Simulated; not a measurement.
All-electron atom: Pu24+ in [Xe] 4f14 5d2. Calculated with a radial shooting solver on a logarithmic mesh with Libxc functionals: Dirac Kohn-Sham, exchange-only PBE, spin-unpolarised, spherical densities, finite nucleus; open shells fill j = l - 1/2 first; Fermi nuclear charge, rms radius 5.8948 fm.

Unscreened Slater integrals over Kohn-Sham orbitals (cm^-1). Large and small components are both included. Empty in this configuration: 5d5/2.

F0(5d3/2,5d3/2): 271260
F2(5d3/2,5d3/2): 144190
F0(5d3/2,5p3/2): 278290
F2(5d3/2,5p3/2): 148390
G1(5d3/2,5p3/2): 188290
G3(5d3/2,5p3/2): 120420
F0(5d3/2,5p1/2): 289230
G1(5d3/2,5p1/2): 181950
F0(5d3/2,5s1/2): 292000
G2(5d3/2,5s1/2): 139200
F0(5d3/2,5d5/2): 268170
F2(5d3/2,5d5/2): 142470
G2(5d3/2,5d5/2): 141960
G4(5d3/2,5d5/2): 98271
F0(5p3/2,5p3/2): 286150
F2(5p3/2,5p3/2): 154370
F0(5p3/2,5p1/2): 298380
G2(5p3/2,5p1/2): 151590
F0(5p3/2,5s1/2): 301500
G1(5p3/2,5s1/2): 193900
F0(5p3/2,5d5/2): 274880
F2(5p3/2,5d5/2): 146070
G1(5p3/2,5d5/2): 184650
G3(5p3/2,5d5/2): 117920
F0(5p1/2,5p1/2): 313440
F0(5p1/2,5s1/2): 317230
G1(5p1/2,5s1/2): 219390
F0(5p1/2,5d5/2): 285190
G3(5p1/2,5d5/2): 110370
F0(5s1/2,5s1/2): 321230
F0(5s1/2,5d5/2): 287820
G2(5s1/2,5d5/2): 131690
F0(5d5/2,5d5/2): 265230
F2(5d5/2,5d5/2): 141080
F4(5d5/2,5d5/2): 97646

Cost: the run behind this took 0.2 s of wall time on one thread (processor not recorded).
